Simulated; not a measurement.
Isolated molecules relaxed with PBE0-D4/def2-TZVP; ΔE leaves out vibrations. CCSD(T)/CBS is the MP2 limit (def2-TZVPP, def2-QZVPP) plus CCSD(T) − MP2 in def2-TZVPP, frozen cores. DFT in def2-TZVPP. For Se outer-core shells are correlated without core-valence functions, which leaves a few kJ/mol of doubt a bond. Scalar relativity is left out up to krypton. One conformer a species, not always the lowest.

Consider the ligand exchange at the Si–Se bond: `N[SiH](F)[SeH]` + `CBO` → `CBO[SiH](N)F` + H₂Se.

CCSD(T)/CBS gives -46.2 kJ/mol.

Task: Another level gave -47.4 kJ/mol. Which?
A. HF/def2-TZVPP
B. ωB97X-V/def2-TZVPP
C. CCSD/def2-TZVPP
D. PBE0-D4/def2-TZVPP

Result: B. ωB97X-V -47.4, HF/def2-TZVPP -67.0, CCSD/def2-TZVPP -53.6, PBE0-D4 -37.0 kJ/mol.

Largest T1 diagnostic among the species: 0.012.

In def2-TZVPP, CCSD(T) changes the Hartree–Fock value by +16.4 kJ/mol (the triples alone add +3.0 kJ/mol) and MP2 changes it by +21.2 kJ/mol. From PBE to PBE0 (25 % exact exchange), in def2-TZVPP and without D4, ΔE moves by −5.2 kJ/mol.

CCSD(T)/CBS has its own doubt, a few kJ/mol and more with outer-core shells, so smaller differences from it don't rank the levels.

Wall times of runs on species here: PBE0-D4/def2-TZVP vibrational analysis (3 runs), 4.5 to 99 s each. They ran on 2 to 4 threads of AMD EPYC 7R13 (where recorded). Some shared hosts; development build.
